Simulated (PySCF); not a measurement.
**Dipole response of Rn⁶³⁺ (radon, charge +63)**

[Ar] 3d5, high-spin 6S determinant. All numbers are calculated (PySCF 2.14, scalar relativity by spin-free X2C-1e, in an uncontracted even-tempered set (17 s from 18 bohr⁻², ratio 2.5; 13 p from 23 bohr⁻², ratio 2.5; 7 d from 23 bohr⁻², ratio 2.5; 4 f from 88 bohr⁻², ratio 2.7; 3 g from 130 bohr⁻², ratio 2.7)). Coupled (time-dependent) response in atomic units; α is the mean over directions.

```csv
method,mean α (bohr³),C₆ (like pair),S(−4)
UHF,0.001284,6.382e-05,1.275e-06
PBE0,0.001280,6.384e-05,1.258e-06
```

S(−4) is the Cauchy moment in α(ω) = α(0) + S(−4) ω² + …

α(iu) at UHF:

```tsv
u (hartree)	α(iu) (bohr³)
0	0.001284
5.00	0.001253
10.0	0.001172
20.0	0.0009598
30.0	0.0007813
40.0	0.0006580
50.0	0.0005740
75.0	0.0004486
100	0.0003730
150	0.0002727
250	0.0001589
```

A single London oscillator, α(iu) = α/(1 + u²/ω²), gives C₆ = (3/4) ω α². Matching the computed C₆ needs ω = 4 × 6.382e-05 / (3 × 0.001284²) = 51.6 hartree.

For an ion, C₆ is the dispersion term alone; charge-induced terms of lower order in 1/R come first.

Spin-orbit coupling, which splits the p, d and f shells strongly at this Z, is absent. Spin-orbit coupling is strong in this species (close to jj coupling), so the high-spin LS determinant is a model state, not a physical level.
